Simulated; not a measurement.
```yaml
crystal:
  periodic: [false, false, false]
  atoms:
    - {symbol: Be, position_ang: [0.026898, -0.185204, 0.533891]}
    - {symbol: C, position_ang: [0.111235, -0.734348, 2.127870]}
    - {symbol: H, position_ang: [-0.850483, -0.649677, 2.643898]}
    - {symbol: H, position_ang: [0.837728, -0.168393, 2.719735]}
    - {symbol: H, position_ang: [0.408566, -1.786331, 2.185371]}
    - {symbol: O, position_ang: [-0.041384, 0.266689, -0.777377]}
    - {symbol: C, position_ang: [-0.108898, 0.718889, -2.082818]}
    - {symbol: H, position_ang: [-1.048399, 1.254337, -2.261212]}
    - {symbol: H, position_ang: [-0.054794, -0.118344, -2.788015]}
    - {symbol: H, position_ang: [0.719521, 1.402382, -2.301343]}
basis:
  gaussian: {orbitals: "6-31++G**", point_charges: [{charge: -1.00, position_ang: [5.448, -0.925, 0.994]}]}
magnetization: {spin_polarized: true, initial_magnetization: 2}
hamiltonian: {xc: {name: PBE0-DH}}
scf: {omitted_lower_state_checks: [starts]}
output: {forces: true}
```

```sh
$ dft run in.yaml --threads 4 --pin off --events-out ev --progress --plain --max-ram 3916MiB
```

Shortened log:

```
Functional definition: PBE0-DH
1009 factors; integrals over basis functions are off by at most 1.0e-3 eV
mean field evaluation 1: about -4599.4019 eV, gradient 3.7e1 eV
mean field evaluation 2: about -4599.4948 eV, gradient 3.7e1 eV
mean field evaluation 4: about -4606.7994 eV, gradient 3.1e0 eV
mean field evaluation 8: about -4607.0016 eV, gradient 7.1e-1 eV
mean field evaluation 16: about -4607.0395 eV, gradient 6.3e-2 eV
mean field evaluation 32: about -4607.0923 eV, gradient 2.9e-6 eV
mean field -4607.09226572 eV, -169.3075179659 hartree, gradient 8.2e-6 eV, S^2 2.006260; 0 other end points of the search recorded, 0 dependent functions left out
3 core orbitals not correlated: weight in the atoms' cores, before any rotation towards them, 1.000 or more for the frozen orbitals, at most 0.000 for the correlated occupied ones
reference -4607.09230425 eV, -169.3075193820 hartree; 13, 11 occupied and 96, 98 virtual orbitals, 1009 factors
second order -16.47980002 eV of doubles, -0.00000000 eV of singles
Total energy: -4609.15227926 eV, -169.3832220671 hartree
Atom 0 at     0.026898    -0.185204     0.533891 Å, force    -0.509488    -1.366182     4.606687 eV/Å
Atom 1 at     0.111235    -0.734348     2.127870 Å, force     0.236083     0.011960    -0.166698 eV/Å
Atom 2 at    -0.850483    -0.649677     2.643898 Å, force    -0.026448     0.060746    -0.211232 eV/Å
Atom 3 at     0.837728    -0.168393     2.719735 Å, force     0.043253    -0.012719    -0.092844 eV/Å
Atom 4 at     0.408566    -1.786331     2.185371 Å, force     0.037370     0.030191    -0.058832 eV/Å
Atom 5 at    -0.041384     0.266689    -0.777377 Å, force    -0.085049     2.027014    -5.514535 eV/Å
Atom 6 at    -0.108898     0.718889    -2.082818 Å, force     1.850159    -1.348157     0.064024 eV/Å
Atom 7 at    -1.048399     1.254337    -2.261212 Å, force    -0.762183     0.326497     0.523275 eV/Å
Atom 8 at    -0.054794    -0.118344    -2.788015 Å, force    -0.458410    -0.166205     0.359505 eV/Å
Atom 9 at     0.719521     1.402382    -2.301343 Å, force    -0.203062     0.407385     0.547655 eV/Å
Dipole moment:     1.430728    -0.196966    -0.298107 e Å
Checks for a lower state left out: starts
```

Run time 15 s (4 threads of Arm Neoverse V1 on a shared host).

The 6-31G sets use Cartesian d functions. Correlated methods freeze 3 core orbitals.
